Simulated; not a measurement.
Results of a calculation; reference values are marked as such.
Sc4+, configuration [Ne] 3s2 3p4 4f1 (not the ground configuration). Level of theory: non-relativistic Kohn-Sham, B86b exchange with PBE correlation, spin-polarised, spherical densities, point nucleus; open shells are filled with parallel spins first (a radial shooting solver on a logarithmic mesh with Libxc functionals).

Unscreened Slater integrals over Kohn-Sham orbitals (eV). They are taken over the spin-up orbitals. Empty in this configuration: 3d.

\begin{tabular}{lr}
integral & value \\ \hline
F0(4f,4f) & 7.4885 \\
F2(4f,4f) & 4.0350 \\
F4(4f,4f) & 2.6553 \\
F6(4f,4f) & 1.9512 \\
F0(4f,3p) & 9.4688 \\
F2(4f,3p) & 2.0558 \\
G2(4f,3p) & 0.87971 \\
G4(4f,3p) & 0.57489 \\
F0(4f,3s) & 9.4857 \\
G3(4f,3s) & 0.59564 \\
F0(4f,2p) & 9.5539 \\
F2(4f,2p) & 0.23478 \\
G2(4f,2p) & 0.0091960 \\
G4(4f,2p) & 0.0058884 \\
F0(4f,3d) & 9.4274 \\
F2(4f,3d) & 2.2097 \\
F4(4f,3d) & 1.0194 \\
G1(4f,3d) & 1.5305 \\
G3(4f,3d) & 0.89255 \\
G5(4f,3d) & 0.61529 \\
F0(3p,3p) & 23.223 \\
F2(3p,3p) & 11.830 \\
F0(3p,3s) & 23.653 \\
G1(3p,3s) & 15.833 \\
F0(3p,2p) & 31.255 \\
F2(3p,2p) & 6.3795 \\
G0(3p,2p) & 2.5620 \\
G2(3p,2p) & 2.6586 \\
F0(3p,3d) & 22.473 \\
F2(3p,3d) & 11.129 \\
G1(3p,3d) & 13.637 \\
G3(3p,3d) & 8.4972 \\
F0(3s,3s) & 24.124 \\
F0(3s,2p) & 31.877 \\
G1(3s,2p) & 2.7278 \\
F0(3s,3d) & 22.899 \\
G2(3s,3d) & 10.602 \\
F0(2p,2p) & 80.901 \\
F2(2p,2p) & 37.927 \\
F0(2p,3d) & 29.215 \\
F2(2p,3d) & 5.8414 \\
G1(2p,3d) & 4.2902 \\
G3(2p,3d) & 2.4317 \\
F0(3d,3d) & 21.925 \\
F2(3d,3d) & 10.825 \\
F4(3d,3d) & 6.8874 \\
\end{tabular}

Derived for the open shells (J is the average intra-shell exchange parameter used in DFT+U). 3p: J = F2/5 = 2.366 eV; in LS coupling 1D lies 6 F2/25 = 2.839 eV above 3P. 4f: F4/F2 = 0.658, F6/F2 = 0.484, J = (286 F2 + 195 F4 + 250 F6)/6435 = 0.3356 eV.

The calculation behind this took 0.18 s of wall time on one thread (processor not recorded).
